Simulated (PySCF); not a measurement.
SiHF, SMILES [SiH]F (connectivity only; charge and spin as stated), neutral, multiplicity 1. Heavy atoms are numbered as in [SiH:1][F:3]. Hydrogens are named by the atom that carries them.

Geometry: r2SCAN-D4/def2-TZVPD. The isomer is the one that the SMILES or the coordinates give; other isomers of the formula were not compared.

Computed with PBE/def2-TZVPD (PySCF).

Mulliken values depend strongly on the basis, most of all with diffuse functions as here. ESP charges are fitted to the potential on shells at 1.4 to 2.0 van der Waals radii. Atomic charges (e), one atom of each kind:

```
atom         IAO  Mulliken  meta-Löwdin  ESP fit
---------  -----  --------  -----------  -------
Si1 (SiH)   0.64      0.20         0.57        …
H on Si1   -0.15     -0.01        -0.12        …
F3         -0.49     -0.19        -0.45        …
```

Task: Fill in the missing entries. (The exact figures need the calculation; the answer reports its results.)

Result: 
- Si1 (SiH), ESP fit: 0.15
- H on Si1, ESP fit: -0.02
- F3, ESP fit: -0.13
